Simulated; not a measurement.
Consider the substitution at a C–In bond: `[CH3][InH]/[CH]=C\F` + HCl → `F/C=C/Cl` + `[CH3][InH2]`.

Program: an electronic-structure code. Geometries: PBE0-D4/def2-TZVP. ΔE: electronic, gas phase. CCSD(T)/CBS adds triple-zeta CCSD(T) − MP2 to the extrapolated MP2 energy (def2 sets, frozen cores). This one scheme is used for every species. Double bonds are as drawn, so ΔE can hold a change between cis and trans. Functionals use def2-TZVPP. def2 core potentials past Kr. For In outer-core shells are correlated without core-valence functions, which leaves a few kJ/mol of doubt a bond. One conformer a species, not always the lowest.

`[CH3][InH]/[CH]=C\F`:

Cartesian coordinates in Å:
```
C 1.752 0.900 -0.629
In 0.694 -0.042 0.982
C -1.310 -0.758 0.732
C -1.997 -0.669 -0.392
F -1.494 -0.109 -1.507
H 1.140 0.922 -1.530
H 2.678 0.359 -0.835
H 2.020 1.921 -0.351
H 1.376 -0.278 2.555
H -1.846 -1.234 1.548
H -3.012 -1.014 -0.573
```

HCl:

Cartesian coordinates in Å:
```
Cl -0.619 0.156 -0.029
H 0.619 -0.156 0.029
```

`F/C=C/Cl`:

Cartesian coordinates in Å:
```
F 1.511 0.598 0.810
C 0.620 -0.202 0.225
C -0.547 0.269 -0.176
Cl -1.705 -0.742 -0.931
H 0.953 -1.227 0.123
H -0.832 1.305 -0.052
```

`[CH3][InH2]`:

Cartesian coordinates in Å:
```
C -0.816 -0.593 0.029
In 0.919 0.680 -0.053
H -1.059 -1.004 -0.951
H -0.618 -1.425 0.711
H -1.677 -0.047 0.417
H 2.013 0.599 -1.390
H 1.238 1.790 1.237
```

```json
{"species": "`[CH3][InH]/[CH]=C\\F`", "CAM-B3LYP energy (Eh)": "-407.83247"}
{"species": "HCl", "CAM-B3LYP energy (Eh)": "-460.83220"}
{"species": "`F/C=C/Cl`", "CAM-B3LYP energy (Eh)": "-637.45767"}
{"species": "`[CH3][InH2]`", "CAM-B3LYP energy (Eh)": "-231.18108"}
```

Work out ΔE.

ΔE = (-637.45767) + (-231.18108) − (-407.83247) − (-460.83220) = 0.02592 Eh = +68.1 kJ/mol. CCSD(T)/CBS gives +83.4 kJ/mol.

Largest T1 diagnostic among the species: 0.013.

Leaving LDA and LC-ωPBE aside and taking each functional with its dispersion term where it has one, the values, not all of them listed here, spread over 13.1 kJ/mol, from B97M-V to PBE-QIDH. From BLYP to BHLYP (50 % exact exchange), in def2-TZVPP and without D4, ΔE moves by +5.1 kJ/mol.

Wall-clock times of runs on species here (2 to 11 atoms): PBE0-D4/def2-TZVPP single point (4 runs), 0.2 to 4.2 s each; LC-wPBE/def2-TZVPP single point (2 runs), 2.9 to 3.7 s each; B97M-V/def2-TZVPP single point (4 runs), 0.7 to 12 s each; PBE0-D4/def2-TZVP relaxation (4 runs), 0.65 s to 2.5 min each; CCSD(T)/def2-TZVPP single point (4 runs), 0.25 s to 5.1 min each; PBE0-D4/def2-TZVP vibrational analysis (4 runs), 1.5 s to 3.4 min each. They ran on 2 to 4 threads of Arm Neoverse V1 (where recorded). Some hosts were shared, and the program was a development build.
